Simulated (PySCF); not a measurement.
Computed with PBE-D3(BJ)/def2-TZVP // r2SCAN-D4/def2-SVP run with PySCF 2.14.0. Gas-phase values, no solvent. One relaxed conformer stands for a flexible species; it need not be the lowest. 

Reference species: [Hf(N(CH3)2)4] (neutral, multiplicity 1).

The mean distance from the central atom to its bonded neighbours is 2.544 Å. The charge on the central atom (Mulliken) is 0.71 e and the coordination number is 8. The HOMO–LUMO gap is 3.99 eV.

Changed species: [Hf(N(CH3)2)2(H)2] (2 of 4 N(CH3)2 replaced by H; the reference has 0 of 4 N(CH3)2 replaced by H).

Q: Predict the effect on the mean distance from the central atom to its bonded neighbours, charge on the central atom (Mulliken), coordination number and HOMO–LUMO gap.

A: the mean distance from the central atom to its bonded neighbours decreases by 0.140 Å, to 2.404 Å; the charge on the central atom (Mulliken) falls by 0.08 e, to 0.63 e; the coordination number falls by 1, to 7; the HOMO–LUMO gap decreases by 0.18 eV, to 3.81 eV.
